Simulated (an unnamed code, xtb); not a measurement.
Two isomers of C4H5Cl3

We compare X, `ClC/C=C(/Cl)CCl`, a singlet, with Y, `ClC/C=C/C(Cl)Cl`, a singlet. Both are isolated molecules in the gas phase, relaxed with PBE-D3(BJ)/def2-SVP; each stands in its lowest conformer found.

Q: Which of the two would you expect CCSD(T)/def2-SVP + ΔMP2/def2-TZVPP electronic energies to favour?

A: Structure X; the calculation gives E(Y) − E(X) = +1.52 kcal/mol.

Level by level:

```json
{"level": "GFN2-xTB", "geometry": "GFN2-xTB", "E(Y) − E(X) (kcal/mol)": "+4.82", "departure from the last row (kcal/mol)": "+3.30", "job, with rough time for the two": "optimisation"}
{"level": "HF/STO-3G", "geometry": "GFN2-xTB", "E(Y) − E(X) (kcal/mol)": "+2.31", "departure from the last row (kcal/mol)": "+0.79", "job, with rough time for the two": "single point, 0.36 s"}
{"level": "r2SCAN-D4/def2-SVP", "geometry": "GFN2-xTB", "E(Y) − E(X) (kcal/mol)": "+1.90", "departure from the last row (kcal/mol)": "+0.38", "job, with rough time for the two": "single point, 3.2 s"}
{"level": "PBE-D3(BJ)/def2-SVP", "geometry": "PBE-D3(BJ)/def2-SVP", "E(Y) − E(X) (kcal/mol)": "+2.71", "departure from the last row (kcal/mol)": "+1.19", "job, with rough time for the two": "optimisation, 19 s"}
{"level": "HF/def2-SVP", "geometry": "PBE-D3(BJ)/def2-SVP", "E(Y) − E(X) (kcal/mol)": "+0.30", "departure from the last row (kcal/mol)": "−1.22", "job, with rough time for the two": "part of the CCSD(T) run"}
{"level": "MP2/def2-SVP", "geometry": "PBE-D3(BJ)/def2-SVP", "E(Y) − E(X) (kcal/mol)": "+2.50", "departure from the last row (kcal/mol)": "+0.97", "job, with rough time for the two": "part of the CCSD(T) run"}
{"level": "CCSD(T)/def2-SVP", "geometry": "PBE-D3(BJ)/def2-SVP", "E(Y) − E(X) (kcal/mol)": "+2.25", "departure from the last row (kcal/mol)": "+0.73", "job, with rough time for the two": "single point"}
{"level": "CCSD(T)/def2-SVP + ΔMP2/def2-TZVPP", "geometry": "PBE-D3(BJ)/def2-SVP", "E(Y) − E(X) (kcal/mol)": "+1.52", "departure from the last row (kcal/mol)": "", "job, with rough time for the two": "single point, 47 s"}
```

As drawn, both hold the same kinds of bond in the same numbers.

HF/def2-SVP finds them nearly level. The largest departure from CCSD(T)/def2-SVP + ΔMP2/def2-TZVPP is that of GFN2-xTB, 3.30 kcal/mol. The last row adds to CCSD(T) the change of the MP2 difference between the two basis sets, here −0.73 kcal/mol.

With thermal terms from frequencies at re-optimised GFN2-xTB minima (ideal gas, soft modes damped towards free rotors, one conformer each, 298.15 K, 1 atm): the zero-point term adds −0.38 kcal/mol; ΔH is +1.25 and ΔG +0.91 kcal/mol.

The correlated steps freeze 19 core orbitals. Programs: unnamed code, xtb 6.7.1; the last row on 4 threads of Arm Neoverse V2 on a shared host.

Wall-clock times with 12 atoms in the input: unnamed code (10 runs), 0.18 to 16 s each. They ran on 4 threads of Arm Neoverse V2. The times give a sense of scale. The machines were shared, so the times are rough. The unnamed code was a development build.
